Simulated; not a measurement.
Results of a calculation; reference values are marked as such.
Neutral actinium inside a hard spherical wall (all orbitals vanish at R), configuration held at [Rn] 6d1 7s2 and not refilled when levels cross. Level of theory: scalar-relativistic Kohn-Sham, r2SCAN, spin-unpolarised, spherical densities, finite nucleus; meta-GGA in the generalised Kohn-Sham scheme; Fermi nuclear charge, rms radius 5.6697 fm (a radial shooting solver on a logarithmic mesh with Libxc functionals). Eigenvalues in eV, with the zero of energy where the potential of the charges vanishes at infinity; a dash marks a level that is unbound or too diffuse for the functional's potential to be trusted. A positive occupied level is held by the wall or, in an anion where self-interaction has pushed it up, behind a barrier. The pressure on the wall is -dE/dV.

R (bohr)  E (hartree)  kinetic (hartree)    e(6s)    e(6p)   e(7s)   e(6d)  e(7p, empty)  e(7d, empty)  pressure (GPa)
free      -25694.5352          29796.874  -41.643  -20.851  -4.033  -2.131        -1.025             -               0
12        -25694.5346          29796.880  -41.594  -20.803  -3.999  -2.090        -0.907         2.848         0.00897
8         -25694.5082          29797.059  -40.697  -19.950  -3.247  -1.342         0.631         7.493           0.930
5         -25694.0475          29799.110  -36.036  -15.697   4.062   3.675        12.741        28.939            48.8
3.5       -25691.5080          29809.459  -25.641   -5.108  32.272  19.365        51.201        81.464             822
3         -25688.1551          29821.960  -16.689    5.570  62.107  35.420        88.010        127.08            2640
2.5       -25679.7541          29851.155    1.650   28.944  124.45  69.433        161.35        213.40           10000

Run times: 7 timed runs behind this took 0.18 to 0.2 s of wall time each (median 0.19 s), on one thread (processor not recorded).
